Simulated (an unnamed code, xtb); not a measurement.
One start, two levels: C2H6OSi2 (intended: SMILES C1=C[SiH2][SiH2]O1), unrefined distance-geometry conformer 3.

```xyz
11

C     -1.4809     0.2945     0.2368
C     -0.8367    -0.6210     0.9178
Si     0.8293    -0.9538     0.1872
Si     0.7569     1.0779    -0.8222
O     -0.7253     1.4328     0.0262
H     -2.5220     0.1174    -0.1068
H     -1.1942    -1.1530     1.8127
H      0.8168    -2.0265    -0.7909
H      1.8882    -1.0229     1.1701
H      1.8642     1.9128    -0.3835
H      0.6038     0.9420    -2.2475
```
Charge 0, spin multiplicity 1.

With GFN2-xTB (xtb 6.7.1) the first stationary point (minimum) lies 45.3 kcal/mol below the start; the intended bonds are there; point group Cs.

Question: What does PBE0/def2-TZVP, restricted in the unnamed code give from the same start?

Answer: The same connectivity: the first stationary point (minimum) lies 46.8 kcal/mol below the start; the intended bonds are there; point group Cs.
Bonds (Å): C1–C2 1.341, C1–O5 1.352, C1–H6 1.088, C2–Si3 1.856, C2–H7 1.084, Si3–Si4 2.336, Si3–H8 1.488, Si3–H9 1.488, Si4–O5 1.695, Si4–H10 1.485, Si4–H11 1.485; angles (°): C2–C1–O5 125.1, C2–C1–H6 123.3, O5–C1–H6 111.6, C1–C2–Si3 115.9, C1–C2–H7 117.6, Si3–C2–H7 126.4, C2–Si3–Si4 87.7, C2–Si3–H8 114.3, C2–Si3–H9 114.3, Si4–Si3–H8 115.8, Si4–Si3–H9 115.8, H8–Si3–H9 108.1, Si3–Si4–O5 94.2, Si3–Si4–H10 118.2 (the first ones only).  Bonds are judged by distance (1.2 times the sum of covalent radii, 1.32 for bridging hydrogen, 1.5 where pieces are held stiffly; atoms across a flat four-ring of two O, N, S or halogen bridges, and doubly bridged s-block atoms, are not joined).
